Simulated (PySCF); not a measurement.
# Computed properties of C3H6BFO2, SMILES C=C(OC)B(O)F

C₃H₆BFO₂, SMILES B(F)(O)C(=C)OC. Geometry optimised at ωB97X-D3(BJ)/def2-SVP. The structure was generated by enumeration, and PubChem lists no compound with its InChIKey, so it may never have been made. Other conformers were not sampled. All values are computed for the isolated molecule unless a solvent is named; none is compared with measurement here.

**Structure.** The optimised structure has Cs symmetry. All 33 harmonic modes at ωB97X-D3(BJ)/def2-SVP (PySCF) are real, so it is a minimum. With heavy atoms numbered as in [CH2:1]=[C:2]([O:3][CH3:4])[B:5]([OH:6])[F:7], the shortest bond between them is B5–F7 at 1.338 Å and the longest C2–B5 at 1.575 Å.

**Vibrations.** The strongest infrared lines (harmonic, unscaled, degenerate partners summed) lie at 1437 cm⁻¹ (443 km/mol, B 49 %, H 21 %, C 13 %, F 9 %), 1264 cm⁻¹ (210 km/mol, O 27 %, B 23 %, C 23 %, H 21 %), 3903 cm⁻¹ (122 km/mol, H 94 %). The softest mode is at 51 cm⁻¹ and the zero-point energy is 62.0 kcal/mol.

**Electronic structure.** r2SCAN/def2-TZVP (PySCF) places the frontier levels at -5.87 and -1.34 eV, a gap of 4.53 eV, and gives a dipole moment of 0.67 D and a mean polarisability of 58.7 bohr³. PBE/def2-TZVP (PySCF) at the same geometry gives -5.65 and -1.54 eV, so its gap is 0.42 eV narrower. An orbital gap is neither the optical nor the fundamental gap.

**Excitations.** TDA-M06-2X/def2-SVPD (PySCF) has S1 at 6.30 eV (197 nm, f = 0.244, bright); the most intense of the 10 singlets computed lies at 8.79 eV (f = 0.28). T1 (TDA) is at 3.95 eV, 2.35 eV under S1. TDA-PBE/def2-SVPD (PySCF) puts S1 at 5.24 eV. No vertical singlet excitation falls in the visible range (under 3.1 eV).

**NMR.** GIAO shifts at PBE0/pcSseg-1 (PySCF) (non-relativistic, atoms alike by connectivity averaged): ¹³C from 56.6 to 166.5 ppm against TMS; ¹H from 3.8 to 5.4 ppm against TMS; ¹⁹F at -103.2 ppm against CFCl3; ¹¹B at 12.4 ppm against BF3.
